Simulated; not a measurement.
CH₃FOSi (`F[SiH]1CO1`). The species carries charge 0 and has multiplicity 1.

Z-matrix (Å, degrees):
```
Si
C 1 1.790
O 1 1.634 2 51.9
F 1 1.584 2 121.7 3 102.6
H 1 1.469 2 127.6 3 -100.2
H 2 1.088 1 121.1 3 -98.1
H 2 1.087 1 123.7 3 97.4
```

Q: List the harmonic frequencies (cm⁻¹, unscaled) at PBE0-D4/def2-TZVP. (Best estimate.)

A: the program gave: 249, 299, 582, 737, 754, 786, 850, 904, 1078, 1100, 1149, 1462, 2307, 3107, 3188.

Q: Is this a minimum?

A: Yes, all 15 modes are real.

Q: Give the ideal-gas thermochemistry at 298.15 K and 1 bar (rigid rotor, harmonic oscillator; point group C1, symmetry number 1).

A: Zero-point energy 111.0 kJ/mol; H(298) − E = 125.0 kJ/mol; entropy 285.6 J/(mol·K), of which translation 163.2, rotation 102.0, vibration 20.4; G(298) − E = 39.8 kJ/mol.

Q: And at 400, 500, 600, 800 and 1000 K?

A: 
```csv
T (K),H − E (kJ/mol),S (J/mol/K),G − E (kJ/mol)
400,132.8,308.3,9.5
500,142.0,328.6,-22.3
600,152.2,347.2,-56.1
800,174.8,379.6,-128.9
1000,199.6,407.2,-207.7
```

Wall times of runs on this molecule (7 atoms): PBE0-D4/def2-TZVP relaxation, 17 s; PBE0-D4/def2-TZVP vibrational analysis, 62 s. They ran on 2 threads of Arm Neoverse V2. The hosts were shared, and the program was a development build.
